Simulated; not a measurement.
**Nudged elastic band run: BF2H3O**

Input file:

```yaml
crystal:
  periodic: [false, false, false]
  atoms:
    - { symbol: B, position_ang: [0.150341, -0.71964, 0.088073] }
    - { symbol: H, position_ang: [-0.192622, -1.867765, 0.199234] }
    - { symbol: O, position_ang: [1.128939, -0.264059, -0.723356] }
    - { symbol: H, position_ang: [1.579742, -0.943983, -1.253034] }
    - { symbol: F, position_ang: [-0.489365, 0.21958, 0.83529] }
    - { symbol: F, position_ang: [-0.192698, 2.977841, 1.155342] }
    - { symbol: H, position_ang: [-0.271837, 2.048326, 1.023951] }
basis:
  gaussian: { orbitals: def2-SVPD }
hamiltonian:
  xc: blyp
neb:
  order_check: false
  images: 7
  f_tol: 0.2
  max_iterations: 60
  final_atoms:
    - { symbol: B, position_ang: [0.24641892, 0.76323884, -0.48715368] }
    - { symbol: H, position_ang: [-0.37418555, -0.83397224, 2.13437572] }
    - { symbol: O, position_ang: [1.42780103, 0.14616176, -0.74268797] }
    - { symbol: H, position_ang: [1.34789203, -0.68534862, -1.24132827] }
    - { symbol: F, position_ang: [-0.9358307, 0.26349341, -0.90266937] }
    - { symbol: F, position_ang: [0.24157253, 1.91650972, 0.19163365] }
    - { symbol: H, position_ang: [-0.24116825, -0.11978288, 2.37332993] }
  initial_path:
    images:
      - { positions_ang: [[0.150341, -0.71964, 0.088073], [-0.192622, -1.867765, 0.199234], [1.128939, -0.264059, -0.723356], [1.579742, -0.943983, -1.253034], [-0.489365, 0.21958, 0.83529], [-0.192698, 2.977841, 1.155342], [-0.271837, 2.048326, 1.023951]] }
      - { positions_ang: [[0.10890146, -0.5381065, 0.06957351], [-0.09976117, -1.43126085, 0.53352157], [1.12331015, -0.16904806, -0.75077572], [1.53818884, -0.90959112, -1.21643172], [-0.6750448, 0.16816412, 0.50203516], [-0.12612426, 2.60735824, 1.02773769], [-0.15697023, 1.72278416, 1.15983952]] }
      - { positions_ang: [[0.06746192, -0.35657299, 0.05107403], [-0.00690034, -0.99475669, 0.86780913], [1.11768131, -0.07403712, -0.77819545], [1.49663569, -0.87519925, -1.17982945], [-0.86072461, 0.11674824, 0.16878032], [-0.05955052, 2.23687549, 0.90013338], [-0.04210345, 1.39724232, 1.29572803]] }
      - { positions_ang: [[0.02602239, -0.17503949, 0.03257454], [0.08596049, -0.55825254, 1.2020967], [1.11205246, 0.02097382, -0.80561517], [1.45508253, -0.84080737, -1.14322717], [-1.04640441, 0.06533237, -0.16447452], [0.00702322, 1.86639273, 0.77252908], [0.07276332, 1.07170048, 1.43161655]] }
      - { positions_ang: [[-0.01541715, 0.00649401, 0.01407506], [0.17882132, -0.12174839, 1.53638426], [1.10642362, 0.11598476, -0.83303489], [1.41352937, -0.80641549, -1.1066249], [-1.23208422, 0.01391649, -0.49772936], [0.07359696, 1.49590997, 0.64492477], [0.1876301, 0.74615865, 1.56750506]] }
      - { positions_ang: [[0.05004186, 0.19568022, -0.11123213], [0.0405696, -0.29980435, 1.68588212], [1.18676797, 0.12352901, -0.81044816], [1.39712004, -0.77614877, -1.14030074], [-1.15802084, 0.07631072, -0.59896436], [0.11559085, 1.60105991, 0.53160199], [0.08043051, 0.52967326, 1.76896128]] }
      - { positions_ang: [[0.11550088, 0.38486643, -0.23653931], [-0.09768212, -0.47786031, 1.83537999], [1.26711232, 0.13107326, -0.78786143], [1.3807107, -0.74588205, -1.17397658], [-1.08395746, 0.13870495, -0.70019936], [0.15758475, 1.70620985, 0.41827921], [-0.02676907, 0.31318788, 1.97041749]] }
      - { positions_ang: [[0.1809599, 0.57405263, -0.3618465], [-0.23593384, -0.65591627, 1.98487785], [1.34745668, 0.13861751, -0.7652747], [1.36430137, -0.71561534, -1.20765243], [-1.00989408, 0.20109918, -0.80143437], [0.19957864, 1.81135979, 0.30495643], [-0.13396866, 0.0967025, 2.17187371]] }
      - { positions_ang: [[0.24641892, 0.76323884, -0.48715368], [-0.37418555, -0.83397224, 2.13437572], [1.42780103, 0.14616176, -0.74268797], [1.34789203, -0.68534862, -1.24132827], [-0.9358307, 0.26349341, -0.90266937], [0.24157253, 1.91650972, 0.19163365], [-0.24116825, -0.11978288, 2.37332993]] }
```

Command:

```bash
$ dft run input.yaml --threads 2 --pin off --max-ram 3072MiB --backend cpu --events-out ev --progress --plain --runs-dir out
```

Output, in part (warnings, iteration lines, the closing report on the highest movable image, with atoms numbered from 0):

```
NEB end point (image 0): max|allowed force component| = 1.080e-2 eV/Å (the criterion of neb.relax_end_points is 4.000e-2)
NEB end point (image 8): max|allowed force component| = 1.572e-2 eV/Å (the criterion of neb.relax_end_points is 4.000e-2)
NEB iter   1: max|band force component| = 2.848e1 eV/Å  barrier→ = 5.4653 eV  barrier← = 6.3384 eV  Δτ_max = 0.2000 Å  (249 SCF iters)
NEB iter   2: max|band force component| = 5.037e0 eV/Å  barrier→ = 1.5605 eV  barrier← = 2.4336 eV  Δτ_max = 0.2000 Å  (249 SCF iters)
NEB iter   3: max|band force component| = 4.240e0 eV/Å  barrier→ = 1.5664 eV  barrier← = 2.4394 eV  Δτ_max = 0.0997 Å  (250 SCF iters)
NEB iter   4: max|band force component| = 1.654e0 eV/Å  barrier→ = 1.2595 eV  barrier← = 2.1325 eV  Δτ_max = 0.1974 Å  (246 SCF iters)
NEB iter   5: max|band force component| = 7.534e0 eV/Å  barrier→ = 1.3993 eV  barrier← = 2.2723 eV  Δτ_max = 0.1003 Å  (241 SCF iters)
NEB iter   6: max|band force component| = 1.755e0 eV/Å  barrier→ = 1.4262 eV  barrier← = 2.2992 eV  Δτ_max = 0.1990 Å  (232 SCF iters)
NEB iter   7: max|band force component| = 2.085e0 eV/Å  barrier→ = 1.3895 eV  barrier← = 2.2625 eV  Δτ_max = 0.1003 Å  (248 SCF iters)
NEB iter   8: max|band force component| = 1.153e0 eV/Å  barrier→ = 1.3656 eV  barrier← = 2.2387 eV  Δτ_max = 0.1003 Å  (230 SCF iters)
NEB iter   9: max|band force component| = 9.830e-1 eV/Å  barrier→ = 1.2607 eV  barrier← = 2.1338 eV  Δτ_max = 0.0998 Å  (233 SCF iters)
NEB iter  10: max|band force component| = 8.531e-1 eV/Å  barrier→ = 1.1874 eV  barrier← = 2.0604 eV  Δτ_max = 0.1001 Å  (223 SCF iters)
NEB iter  11: max|band force component| = 6.929e-1 eV/Å  barrier→ = 1.1600 eV  barrier← = 2.0330 eV  Δτ_max = 0.0970 Å  (221 SCF iters)
NEB iter  12: max|band force component| = 1.013e0 eV/Å  barrier→ = 1.1582 eV  barrier← = 2.0313 eV  CI = image 5  Δτ_max = 0.2000 Å  (218 SCF iters)
NEB iter  13: max|band force component| = 6.308e-1 eV/Å  barrier→ = 1.2560 eV  barrier← = 2.1290 eV  CI = image 5  Δτ_max = 0.1783 Å  (232 SCF iters)
NEB iter  14: max|band force component| = 1.075e0 eV/Å  barrier→ = 1.2852 eV  barrier← = 2.1582 eV  CI = image 5  Δτ_max = 0.0923 Å  (221 SCF iters)
NEB iter  15: max|band force component| = 3.610e-1 eV/Å  barrier→ = 1.2759 eV  barrier← = 2.1490 eV  CI = image 5  Δτ_max = 0.1654 Å  (215 SCF iters)
NEB iter  16: max|band force component| = 7.592e-1 eV/Å  barrier→ = 1.2679 eV  barrier← = 2.1410 eV  CI = image 5  Δτ_max = 0.0826 Å  (230 SCF iters)
NEB iter  17: max|band force component| = 1.922e-1 eV/Å  barrier→ = 1.2603 eV  barrier← = 2.1333 eV  CI = image 5  Δτ_max = 0.0000 Å  (423 SCF iters)
Total energy: -8201.07871152 eV, -301.3840837576 hartree
Atom 0 at    -0.095491     0.120302    -0.037194 Å, force     0.110200    -0.067252     0.125264 eV/Å
Atom 1 at     0.041234    -0.402760     1.232303 Å, force    -0.012846     0.014245    -0.023110 eV/Å
Atom 2 at     0.835961    -0.295241    -0.941917 Å, force    -0.073502    -0.034943    -0.046050 eV/Å
Atom 3 at     1.751930    -0.368297    -0.630724 Å, force     0.030110     0.036789     0.003655 eV/Å
Atom 4 at    -1.389893     0.183367    -0.379116 Å, force    -0.054269     0.004181    -0.052713 eV/Å
Atom 5 at     0.330000     1.606430     0.717321 Å, force     0.032789     0.048305     0.038338 eV/Å
Atom 6 at     0.238760     0.606499     1.364826 Å, force    -0.032482    -0.001324    -0.045384 eV/Å
Dipole moment:     0.431624    -0.259666     0.348728 e Å
```

The forces met the threshold. The threshold of 0.2 eV/Å is loose, so the images may lie well off the minimum-energy path. The profile has 2 maxima (images 5, 7) with wells between them (image 6): this band takes more than one step, which may be the mechanism or a detour left from its start path. Neighbouring images differ by up to 2.0 eV, so the band resolves the path poorly. Another band between the same ends (7 images) ends at a top of the same energy, where a vibrational analysis finds 1 clearly imaginary mode. The orbitals stay closed-shell, which can raise the energy where a bond breaks towards radicals; this wasn't checked here.

Final band (atoms are numbered from 1 in the order of the input):

```csv
image,path coordinate (Å),energy (eV),B1–H2 (Å),F6–H7 (Å),B1–F6 (Å)
0,0.00,0.00,1.20,0.94,3.86
1,1.00,0.02,1.20,0.94,3.74
2,1.99,0.06,1.20,0.94,3.20
3,2.99,0.16,1.20,0.94,2.85
4,3.99,0.23,1.22,0.94,2.68
5,4.99,1.26,1.38,1.19,1.72
6,6.06,-0.71,2.28,2.18,1.36
7,7.12,-0.67,2.37,2.51,1.34
8,8.19,-0.87,3.13,3.02,1.34
```

Run time: 2.7 min on 2 threads of Arm Neoverse V2 (shared host), peak memory 0.12 GiB.
